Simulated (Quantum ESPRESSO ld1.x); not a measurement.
Results of a calculation; reference values are marked as such.
Md XXIX, 73 electrons, occupied as [Xe] 4f14 5d5. Code: ld1.x of Quantum ESPRESSO 7.5. Model: Dirac Kohn-Sham, relativistic LDA (MacDonald-Vosko exchange, VWN5 correlation), spin-unpolarised, spherical densities, point nucleus; open shells fill j = l - 1/2 first.

Spin-orbit splittings of the eigenvalues, e(l+1/2) - e(l-1/2), with zeta = 2 splitting/(2l+1) and mean radii in bohr:

shell  occ.  splitting (eV)  zeta (eV)  <r> j=l-1/2  <r> j=l+1/2
2p        6            6062       4041      0.03899      0.05047
3p        6            1436      957.0       0.1192       0.1397
3d       10           275.2      110.1       0.1197       0.1255
4p        6           396.8      264.5       0.2708       0.3091
4d       10           70.90      28.36       0.3014       0.3122
4f       14           20.22      5.778       0.2922       0.2972
5p        6           119.4      79.60       0.5461       0.6084
5d        5           20.62      8.248       0.6332       0.6498

Timing: the run behind this took 0.82 s of wall time on one thread of Intel Xeon at 2.6 GHz. The host was shared with other jobs, which can slow a run.
